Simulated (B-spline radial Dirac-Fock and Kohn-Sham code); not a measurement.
Characteristic X-ray lines: Ra⁶⁰⁺

System: the Ra⁶⁰⁺ ion, [Ar] 3d10.

The run's input, task.json:

```json
{"items": [{
  "Z": 88,
  "q": 60,
  "cfg": [[1, 0, 2], [2, 0, 2], [2, 1, 6], [3, 0, 2], [3, 1, 6], [3, 2, 10]],
  "A": 226,
  "rrms": 5.7211,
  "do": ["binding"]
}]}
```

Command: `python xray_run.py task.json out`

These are calculated numbers from a radial B-spline solver; the model is ΔSCF Dirac-Fock with Breit, self-energy and vacuum polarisation, finite nucleus, configuration average. A line energy is the difference of two single-hole energies; the list is a selection of electric-dipole transitions between resolved j subshells. Electron correlation is not included.

```
 line  energy (eV)  wavelength (Å)
 K-M3     100468.2         0.12341
 K-M2      99728.8         0.12432
 K-L3      88567.4         0.13999
 K-L2      85508.3         0.14500
L1-M3      15692.3         0.79009
L2-M4      15447.8         0.80260
L1-M2      14952.9         0.82916
L2-M1      13901.5         0.89187
L3-M5      12542.4         0.98852
L3-M4      12388.7          1.0008
L3-M1      10842.5          1.1435
```
